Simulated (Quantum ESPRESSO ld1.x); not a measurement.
Input (ld1.x (Quantum ESPRESSO 7.5)):

```
 &input
    zed=31.0,
    iswitch=1,
    rel=2,
    dft='PW91',
    config='[He] 2s2 2p1',
    rel_dist='energy',
    verbosity='high',
    lsmall=.true.,
    prefix='ld1',
    max_out_wfc=37,
    file_charge='ld1.rho',
 /
```

Command: `OMP_NUM_THREADS=1 ld1.x < ld1.in > ld1.out`

Output (excerpt):

```
     Program LD1 v.7.5 starts

     --------------------------- All-electron run ----------------------------

     dirac relativistic calculation

     atomic number is 31.00
     dft =PW91   lsd =0 sic =0 latt =0  beta=0.20 tr2=1.0E-14
     Exchange-correlation= PW91
                           (   1   4   2   2   0   0   0)
     mesh =2005 r(mesh) =  99.28682 a.u. xmin = -8.00 dx = 0.00800
     1 Ry =  13.60569312 eV, c = 137.03599908

     n l j   nl                  e(Ry)          e(Ha)          e(eV)
     Spin orbit split results
     1 0 0.5 1S 1( 2.00)    -881.621955985    -440.810977992 -11995.0777836
     2 0 0.5 2S 1( 2.00)    -198.332988014     -99.166494007  -2698.4577711
     2 1 0.5 2P 1( 1.00)    -192.351234758     -96.175617379  -2617.0718719
     2 1 1.5 2P 1( 0.00)    -189.844611199     -94.922305600  -2582.9675210
     Averaged results
     1 0     1S 1( 2.00)    -881.621955985    -440.810977992 -11995.0777836
     2 0     2S 1( 2.00)    -198.332988014     -99.166494007  -2698.4577711
     2 1     2P 1( 1.00)    -190.680152385     -95.340076193  -2594.3356380

     final scf error:  2.9E-15 reached in  14 iterations

     Etot =   -2535.181113 Ry,   -1267.590557 Ha,  -34492.896237 eV

     Ekin =    2604.822110 Ry,    1302.411055 Ha,   35440.410268 eV
     Encl =   -5280.984447 Ry,   -2640.492223 Ha,  -71851.453767 eV
     Eh   =     199.187486 Ry,      99.593743 Ha,    2710.083810 eV
     Exc  =     -58.206263 Ry,     -29.103131 Ha,    -791.936547 eV
```

Run on one thread of a shared host, so times are rough (Intel(R) Xeon(R) Processor @ 2.60GHz): 0.43 s of CPU time, 0.87 s wall, 14 iterations on 2005 mesh points.
